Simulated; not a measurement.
Relaxation of CH₉NSSi (13 atoms, charge 0, multiplicity 1), to a largest force component of 0.03 eV/Å in at most 50 steps.

Theory: RKS B3LYP/6-31G*.

```xyz
13
Properties=species:S:1:pos:R:3
Si -0.508 -0.573 0.805
N 0.851 0.500 1.281
H -1.362 -0.990 1.961
H 0.094 -1.816 0.261
C -1.585 0.335 -0.438
H 1.827 0.028 -0.765
S 1.695 -0.744 -1.873
H 0.584 1.455 1.509
H 1.462 0.150 2.015
H -2.360 -0.338 -0.824
H -2.089 1.193 0.020
H -0.992 0.684 -1.288
H 2.383 0.117 -2.663
```

**Question.** Where does it end, and by what steps?

**Answer.** The forces met the threshold. The force dipped under the threshold on the way, but the program's further checks kept it going. After 17 steps the energy has fallen by 0.167 eV; H13 moved furthest, 0.99 Å.

```json
{"step": "0", "energy less start (eV)": "0.0000", "largest force component (eV/Å)": "0.525", "accepted": "yes"}
{"step": "1", "energy less start (eV)": "-0.0637", "largest force component (eV/Å)": "0.448", "accepted": "yes"}
{"step": "2", "energy less start (eV)": "-0.0830", "largest force component (eV/Å)": "0.332", "accepted": "yes"}
{"step": "3", "energy less start (eV)": "-0.1079", "largest force component (eV/Å)": "0.280", "accepted": "yes"}
{"step": "4", "energy less start (eV)": "-0.1253", "largest force component (eV/Å)": "0.214", "accepted": "yes"}
{"step": "5", "energy less start (eV)": "-0.1404", "largest force component (eV/Å)": "0.241", "accepted": "yes"}
{"step": "6", "energy less start (eV)": "-0.1510", "largest force component (eV/Å)": "0.188", "accepted": "yes"}
{"step": "7", "energy less start (eV)": "-0.1557", "largest force component (eV/Å)": "0.189", "accepted": "yes"}
{"step": "8", "energy less start (eV)": "-0.1598", "largest force component (eV/Å)": "0.170", "accepted": "yes"}
{"step": "9", "energy less start (eV)": "-0.1622", "largest force component (eV/Å)": "0.059", "accepted": "yes"}
{"step": "10", "energy less start (eV)": "-0.1638", "largest force component (eV/Å)": "0.029", "accepted": "yes"}
{"step": "11", "energy less start (eV)": "-0.1647", "largest force component (eV/Å)": "0.062", "accepted": "yes"}
{"step": "12", "energy less start (eV)": "-0.1652", "largest force component (eV/Å)": "0.034", "accepted": "yes"}
{"step": "13", "energy less start (eV)": "-0.1659", "largest force component (eV/Å)": "0.023", "accepted": "yes"}
{"step": "14", "energy less start (eV)": "-0.1662", "largest force component (eV/Å)": "0.067", "accepted": "yes"}
{"step": "15", "energy less start (eV)": "-0.1664", "largest force component (eV/Å)": "0.042", "accepted": "yes"}
{"step": "16", "energy less start (eV)": "-0.1665", "largest force component (eV/Å)": "0.012", "accepted": "yes"}
{"step": "17", "energy less start (eV)": "-0.1666", "largest force component (eV/Å)": "0.012", "accepted": "yes"}
```

```xyz
13
Properties=species:S:1:pos:R:3
Si -0.744 -0.534 1.005
N 0.892 0.121 1.009
H -1.497 -0.288 2.275
H -0.581 -2.005 0.861
C -1.703 0.209 -0.429
H 1.849 -0.120 -0.884
S 2.482 -0.272 -2.086
H 0.982 1.118 1.186
H 1.563 -0.369 1.594
H -2.716 -0.206 -0.473
H -1.797 1.297 -0.330
H -1.203 -0.002 -1.381
H 2.473 1.053 -2.345
```

Whether the end is a true minimum wasn't checked by a vibrational analysis.

Time of the run: 53 s on 2 threads of Intel(R) Xeon(R) Platinum 8375C CPU @ 2.90GHz (Ice Lake) (shared host), peak memory 0.2 GiB.
